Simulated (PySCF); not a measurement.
Mo(borazine)(CO)3, C3H6B3MoN3O3 (singlet state).
Bonds: Mo1–B2, Mo1–N3, Mo1–B4, Mo1–N5, Mo1–B6, Mo1–N7, Mo1–C14, Mo1–C16, Mo1–C18, B2–N3, B2–N7, N3–B4, B4–N5, N5–B6, B6–N7, C14–O15, C16–O17, C18–O19. Hydrogens: H8 on B2; H9 on N3; H10 on B4; H11 on N5; H12 on B6; H13 on N7.

Method: PBE0-D3(BJ)/def2-SVP geometry optimisation, gas phase, def2 core potentials past Kr (PySCF); density fitting, grid level 1; the optimiser is geomeTRIC in internal coordinates, started from a GFN2-xTB structure with every atom displaced at random (about 0.03 Å).

Step 0: E = -17682.3191 eV
```
atom  x, y, z in Å  |  force x, y, z in eV/Å
Mo1     0.0712   -0.0450   -0.7166   -3.546   3.893   0.562
B2     -1.2267   -0.9047    1.0999    0.740   1.388   0.516
N3      0.0511   -1.4570    1.0839    4.286   0.707   0.320
B4      1.4104   -0.6570    1.1394   -5.661  -0.044  -0.022
N5      1.1246    0.7383    1.1885    0.834   0.461   0.396
B6     -0.1596    1.4180    1.2136    0.693  -0.575   0.272
N7     -1.2634    0.5331    1.1779   -4.434   1.398  -0.133
H8     -2.1235   -1.5543    1.1416   -2.458  -1.483   0.045
H9      0.1973   -2.4415    1.1552   -0.186  -0.846  -0.278
H10     2.3668   -1.1674    1.2663    3.052  -1.481   0.300
H11     1.9330    1.3300    1.3140    0.238   0.296  -0.296
H12    -0.2381    2.5700    1.3832   -0.081   0.879  -0.009
H13    -2.2955    0.9932    1.1849    3.410  -1.464  -0.166
C14     1.3443   -0.5322   -1.9128    5.250  -2.872  -3.616
O15     2.2248   -0.9226   -2.6258   -2.467   1.335   1.623
C16    -0.1193    1.6221   -1.8392    0.575  -0.097   0.206
O17    -0.1920    2.5558   -2.5155   -0.142  -0.575   0.439
C18    -1.2264   -0.7704   -1.9616   -0.263  -1.600  -0.430
O19    -1.9418   -1.3149   -2.6921    0.158   0.682   0.270
```

Step 1: E = -17683.6208 eV
```
atom  x, y, z in Å  |  force x, y, z in eV/Å
Mo1     0.0495   -0.0131   -0.7164   -0.857   0.694  -0.828
B2     -1.2480   -0.8985    1.1322   -0.113  -0.049   0.141
N3      0.0750   -1.4547    1.1042    1.566   0.476   0.351
B4      1.3388   -0.6535    1.1663   -1.076  -0.869   0.347
N5      1.1331    0.7717    1.2027    0.040   0.173   0.238
B6     -0.1653    1.4431    1.2265    0.554  -0.092   0.159
N7     -1.2977    0.5559    1.1809    0.222  -0.562  -0.189
H8     -2.2208   -1.5963    1.1705   -0.142   0.065  -0.018
H9      0.2245   -2.4577    1.1390   -0.252   0.005  -0.218
H10     2.3800   -1.2185    1.2987    0.286   0.083  -0.063
H11     1.9574    1.3611    1.2882   -0.074  -0.052  -0.227
H12    -0.2424    2.6310    1.3779   -0.098   0.016  -0.101
H13    -2.2147    0.9669    1.1626   -0.379   0.239  -0.114
C14     1.4468   -0.5746   -1.9782    1.035  -0.542  -0.411
O15     2.2910   -0.9137   -2.7092   -1.143   0.492   0.816
C16    -0.1241    1.6010   -1.7987    0.332  -0.293   0.043
O17    -0.2262    2.5319   -2.4653   -0.137   0.416  -0.159
C18    -1.2427   -0.7997   -1.9772    0.230  -0.428   0.164
O19    -1.9771   -1.2891   -2.7201    0.007   0.228   0.071
```

Q: Estimate the geometry and energy of step 2. (The exact step hangs on the optimiser's Hessian estimate; all steps are aligned on step 1, rigid shifts and turns removed.)

A: E = -17683.7275 eV, largest force 0.834 eV/Å
```
atom  x, y, z in Å  |  force x, y, z in eV/Å
Mo1     0.0417   -0.0047   -0.7177   -0.489   0.503  -0.451
B2     -1.2420   -0.9037    1.1395   -0.109  -0.077   0.000
N3      0.0972   -1.4495    1.1203    0.320  -0.003   0.242
B4      1.3231   -0.6699    1.1869    0.102  -0.318   0.300
N5      1.1359    0.7645    1.2064   -0.047   0.042   0.197
B6     -0.1567    1.4389    1.2219    0.320  -0.033   0.100
N7     -1.2973    0.5500    1.1647    0.019  -0.271  -0.056
H8     -2.2238   -1.6035    1.1730    0.081   0.133  -0.013
H9      0.2357   -2.4545    1.1313   -0.214  -0.002  -0.164
H10     2.3814   -1.2327    1.3094    0.022   0.219  -0.081
H11     1.9641    1.3481    1.2633   -0.009  -0.019  -0.148
H12    -0.2376    2.6314    1.3529   -0.088  -0.050  -0.079
H13    -2.2197    0.9665    1.1259   -0.036   0.077  -0.062
C14     1.4488   -0.5772   -1.9570   -0.262   0.087   0.429
O15     2.2716   -0.9013   -2.6916    0.253  -0.115  -0.271
C16    -0.1261    1.6133   -1.8075    0.110  -0.142  -0.018
O17    -0.2471    2.5575   -2.4579   -0.020   0.072   0.028
C18    -1.2326   -0.8088   -1.9668    0.171  -0.086   0.129
O19    -1.9795   -1.2709   -2.7123   -0.125  -0.017  -0.083
```

The energy changes by -0.1067 eV. The first-order estimate −F·Δx gives -0.1750 eV and the mean of the old and new forces, exact on a quadratic surface, -0.1059 eV. The step makes an angle of 59° with the force vector and moves no atom by more than 0.037 Å.

What follows is the cost of the whole optimisation. The run took 4.5 min wall on an AMD EPYC 9R45 with one thread, no GPU, shared host, and the process peaked at 1.6 GiB of memory.
